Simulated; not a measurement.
Reactions of C$_{2}$H$_{9}$NSi$_{2}$, SMILES `C=C[SiH2]N[SiH3]`.

Gas-phase electronic energies from the program, PBE0-D4/def2-TZVP geometries. CBS: MP2 limit from def2 TZ/QZ plus the TZ coupled-cluster correction, frozen cores. This one scheme is used for every species, atoms too. Open shells (•) are unrestricted, without spin–orbit coupling. Spin–orbit coupling would lower the free atoms: a little for C, Si. For Ge, Se, Ti outer-core shells are correlated without core-valence functions, so the limit isn't a true one: a few kJ/mol of doubt a bond, and 10 to 20 or more in all where bonds break to atoms. Scalar relativity is left out up to krypton. Each species was taken in one conformer, which may not be the lowest.

```tsv
reaction	HF/CBS(def2) (kJ/mol)	CCSD(T)/CBS(def2) (kJ/mol)
`C=C[SiH2]N[SiH3]` + `C[S][GeH3]` → `C=C[SiH2][S][GeH3]` + `CN[SiH3]`	31	20
`C=C[SiH2]N[SiH3]` + `[OH][Ti]([Cl])([Cl])[Cl]` → `C=C[O][Ti]([Cl])([Cl])[Cl]` + `[SiH3]N[SiH3]`	47	52
`C=C[SiH2]N[SiH3]` + `S[Si](Cl)(Cl)Cl` → `[SiH3]N[SiH3]` + `C=CS[Si](Cl)(Cl)Cl`	64	51
`C=C[SiH2]N[SiH3]` → `C=N[SiH](C)[SiH3]`	103	88
`C=C[SiH2]N[SiH3]` + `NC(O)(F)F` → `NC(F)(F)O[SiH3]` + `C=C[SiH2]N`	-33	-27
`C=C[SiH2]N[SiH3]` → 2 C• + 9 H• + N• + 2 Si•	3726	4994
`C=C[SiH2]N[SiH3]` + `[OH][AlH2]` → `[AlH2][O][SiH3]` + `C=C[SiH2]N`	-69	-50
`C=C[SiH2]N[SiH3]` + HCl → `[SiH3]N[SiH2]Cl` + `C=C`	-116	-104
`C=C[SiH2]N[SiH3]` + `C[SiH2][Se]C#N` → `N#C[SiH2]N[SiH3]` + `C=C[Se][SiH2]C`	-28	-29
`C=C[SiH2]N[SiH3]` + BH₃ → SiH₄ + `BN[SiH2]C=C`	-80	-92
```

Largest T1 diagnostic: 0.024, for `[OH][Ti]([Cl])([Cl])[Cl]`.

Wall-clock times of runs on species here (2 to 14 atoms): PBE0-D4/def2-TZVP relaxation (24 runs), 0.65 to 65 s each on 2 to 4 threads, plus one NVIDIA H100 GPU for 4 of the runs; PBE0-D4/def2-TZVP vibrational analysis (18 runs), 1.5 s to 5.3 min each on 2 to 4 threads, plus one NVIDIA H100 GPU for one of the runs. They ran on various AMD EPYC, Arm Neoverse and Intel Xeon processors (where recorded). Some hosts and some GPUs were shared, and the program was a development build.
